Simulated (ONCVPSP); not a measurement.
# Building the ONCV potential for manganese (PBE, scalar-relativistic).

Input for ONCVPSP 4.0.1:

```
# ATOM AND REFERENCE CONFIGURATION
# atsym  z   nc   nv     iexc    psfile
  Mn 25.00    5    2        4      upf
#
#   n    l    f
    1    0    2.00
    2    0    2.00
    2    1    6.00
    3    0    2.00
    3    1    6.00
    3    2    5.00
    4    0    2.00
#
# PSEUDOPOTENTIAL AND OPTIMIZATION
# lmax
    2
#
#   l,   rc,      ep,       ncon, nbas, qcut
    0    2.40    0.00    4    7    2.30
    1    1.80    0.35    4    8    3.90
    2    1.80    0.00    4    9   10.10
#
# LOCAL POTENTIAL
# lloc, lpopt,  rc(5),   dvloc0
    2    5    1.80    0.00
#
# VANDERBILT-KLEINMAN-BYLANDER PROJECTORs
# l, nproj, debl
    0    1    2.30
    1    2    4.00
    2    0    1.60
#
# MODEL CORE CHARGE
# icmod, fcfact, rcfact
    3    5.50    1.45
#
# LOG DERIVATIVE ANALYSIS
# epsh1, epsh2, depsh
   -2.00    5.00    0.02
#
# OUTPUT GRID
# rlmax, drl
    6.00    0.01
#
# TEST CONFIGURATIONS
# ncnf
    4
# nvcnf
#   n    l    f
    2
    3    2    5.00
    4    0    1.00
#
    2
    3    2    5.00
    4    0    0.00
#
    2
    3    2    4.00
    4    0    0.00
#
    2
    3    2    6.00
    4    0    1.00
#
```

Command:

```bash
oncvpsp.x < Mn.dat > Mn.out
```

Resulting log (shortened: citation, most of the input echo, consistency checks and plot data are left out):

```
ONCVPSP  (Optimized Norm-Conservinng Vanderbilt PSeudopotential)
scalar-relativistic version 4.0.1

#   n    l    f        energy (Ha)
    1    0    2.00    -2.3628157E+02
    2    0    2.00    -2.7339599E+01
    2    1    6.00    -2.3159010E+01
    3    0    2.00    -3.1560113E+00
    3    1    6.00    -2.0062648E+00
    3    2    5.00    -2.4883309E-01
    4    0    2.00    -1.8768735E-01

Reference configufation results
  iterations    28
  all-electron total energy (Ha)   -1.15829576D+03

Begin loop to  construct optimized pseudo wave functions
and semi-local pseudopoentials for all angular momenta

Calculating optimized projector #   1

 for l=   0

    Fraction of norm inside rc  0.314124
    Optimizing pswf for qcut=   2.31 a_B^-1,  ecut=   2.66 Ha
    Residual kinetic energy error=  4.47D-03 Ha

    Energy error per electron        Cutoff
         Ha          eV             Ha
         0.01000     0.27211        2.07
         0.00100     0.02721        7.10
         0.00010     0.00272       18.26
         0.00001     0.00027       21.85

   Wellstate for l =  1  n =  5
     eigenvalue =   0.3500
     asymptotic potential =   0.8500
     half-point radius =  7.7077

   Wellstate for l =  1  n =  6
     eigenvalue =   4.3500
     asymptotic potential =   4.8500
     half-point radius =  3.1195

Calculating optimized projector #   1

 for l=   1

    Fraction of norm inside rc  0.052901
    Optimizing pswf for qcut=   3.91 a_B^-1,  ecut=   7.64 Ha
    Residual kinetic energy error=  4.59D-03 Ha

    Energy error per electron        Cutoff
         Ha          eV             Ha
         0.01000     0.27211        1.53
         0.00100     0.02721       45.71
         0.00010     0.00272       63.11
         0.00001     0.00027       85.64

Calculating optimized projector #   2

 for l=   1

    Fraction of norm inside rc  0.133290
    Optimizing pswf for qcut=   3.91 a_B^-1,  ecut=   7.64 Ha
    Residual kinetic energy error=  3.99D-01 Ha

    Energy error per electron        Cutoff
         Ha          eV             Ha
         0.01000     0.27211       79.12
         0.00100     0.02721       90.47
         0.00010     0.00272      134.97

Calculating optimized projector #   1

 for l=   2

    Fraction of norm inside rc  0.829629
    Optimizing pswf for qcut=  10.10 a_B^-1,  ecut=  50.98 Ha
    Residual kinetic energy error=  1.13D-07 Ha

    Energy error per electron        Cutoff
         Ha          eV             Ha
         0.01000     0.27211       29.12
         0.00100     0.02721       35.01
         0.00010     0.00272       39.92
         0.00001     0.00027       43.71

Construct Vanderbilt / Kleinmman-Bylander projectors

B matrix Hermiticity error, ll=   1
   1   2    1.2927E-04

  Orthonormal projector coefficients  3.5361E+01  4.7021E+00

Model core correction analysis
  based on d2Exc/dn_idn_j

d2excae - all-electron derivatives

   -2.495667D-02   -7.567417D-03
   -7.565503D-03   -3.080628D-02

d2excps - pseudofunction derivatives with no core correction

   -5.023223D-02   -8.787976D-03
   -8.785399D-03   -3.189958D-02

rms 2nd derivative error    1.267899E-02

rmatch, rhocmatch    1.3921    1.3199

Teter function model core charge with specified parameters

d2excps - pseudofunction derivatives with core correction

   -3.504497D-02   -7.186621D-03
   -7.185388D-03   -2.963166D-02

rms 2nd derivative error    5.085347E-03

Pseudoatom total energy  -14.496075

Diagnostic tests using Vanderbilt-Kleinman-Bylander pseudopotentials
  1 or more projectors used as specified by nproj input data

   l    rcore       rmatch      e in        delta e   norm test  slope test

   0   2.4136833   2.4869679  -0.1876873  -0.0000004   1.0000001   0.9999320

   1   1.8004424   1.8551077   0.3500000   0.0000089   1.0000744   1.0000744
   1   1.8004424   1.8551077   4.3500000  -0.0000039   1.0000798   1.0000798

   2   1.8004424   1.8551077  -0.2488331  -0.0000009   0.9999983   1.0000058

 Testing for bound ghosts
   n   l    E NL Schr. Eq   E Basis Diag.   E Cutoff

       0                       -5.045762     21.41  WARNING - GHOST(-)
   1   0       -0.187688       -0.183251     21.41

   2   1       -0.051073        0.038604     92.25

 Testing for highly-localized positive-energy ghosts
       l    <radius>/rc     E Basis Diag.   E Cutoff

       1        0.776643        3.737048     92.25  WARNING - GHOST(+)

       1        0.833633       50.567821     92.25  WARNING - GHOST(+)

       1        0.457142       84.786357     92.25  WARNING - GHOST(+)

Test configuration 0

   n   l     f        eae           eps        diff
   1   0  2.0000 -236.28156533
   2   0  2.0000  -27.33959878
   2   1  6.0000  -23.15901013
   3   0  2.0000   -3.15601129
   3   1  6.0000   -2.00626481
   3   2  5.0000   -0.24883309   -0.24883395   -8.64D-07
   4   0  2.0000   -0.18768735   -0.18768778   -4.37D-07

    Total energies and differences
      AE_ref= -1.15829576D+03  AE_tst= -1.15829576D+03  dif=  0.00D+00
      PS_ref= -1.44960753D+01  PS_tst= -1.44960753D+01  dif=  1.24D-14
      PSP excitation error= -1.24D-14

Test configuration 1

   n   l     f        eae           eps        diff
   1   0  2.0000 -236.58646210
   2   0  2.0000  -27.63769634
   2   1  6.0000  -23.45768062
   3   0  2.0000   -3.45823770
   3   1  6.0000   -2.30896586
   3   2  5.0000   -0.54785911   -0.54744835    4.11D-04
   4   0  1.0000   -0.43650685   -0.43839518   -1.89D-03

    Total energies and differences
      AE_ref= -1.15829576D+03  AE_tst= -1.15798646D+03  dif=  3.09D-01
      PS_ref= -1.44960753D+01  PS_tst= -1.41861121D+01  dif=  3.10D-01
      PSP excitation error= -6.67D-04

Test configuration 2

   n   l     f        eae           eps        diff
   1   0  2.0000 -236.94529016
   2   0  2.0000  -27.98656573
   2   1  6.0000  -23.80738106
   3   0  2.0000   -3.81096504
   3   1  6.0000   -2.66172490
   3   2  5.0000   -0.89366356   -0.89674468   -3.08D-03

    Total energies and differences
      AE_ref= -1.15829576D+03  AE_tst= -1.15741322D+03  dif=  8.83D-01
      PS_ref= -1.44960753D+01  PS_tst= -1.36076751D+01  dif=  8.88D-01
      PSP excitation error= -5.86D-03

Test configuration 3

   n   l     f        eae           eps        diff
   1   0  2.0000 -237.63747944
   2   0  2.0000  -28.70325357
   2   1  6.0000  -24.52193477
   3   0  2.0000   -4.47717876
   3   1  6.0000   -3.31818261
   3   2  4.0000   -1.51418555   -1.53712158   -2.29D-02

    Total energies and differences
      AE_ref= -1.15829576D+03  AE_tst= -1.15621816D+03  dif=  2.08D+00
      PS_ref= -1.44960753D+01  PS_tst= -1.24000139D+01  dif=  2.10D+00
      PSP excitation error= -1.85D-02

Test configuration 4

   n   l     f        eae           eps        diff
   1   0  2.0000 -236.12811541
   2   0  2.0000  -27.16457790
   2   1  6.0000  -22.98603441
   3   0  2.0000   -2.99934911
   3   1  6.0000   -1.85485360
   3   2  6.0000   -0.12399283   -0.11920886    4.78D-03
   4   0  1.0000   -0.15189843   -0.15451201   -2.61D-03

    Total energies and differences
      AE_ref= -1.15829576D+03  AE_tst= -1.15830893D+03  dif= -1.32D-02
      PS_ref= -1.44960753D+01  PS_tst= -1.45047734D+01  dif= -8.70D-03
      PSP excitation error= -4.47D-03
```

Note: ghosts flagged at negative energy: s at -137.3 eV; GHOST(+) flagged for p at 101.7 eV. A true bound ghost makes a file unfit for plane-wave use.

The run took about 3.5 s on one core of a shared server CPU.
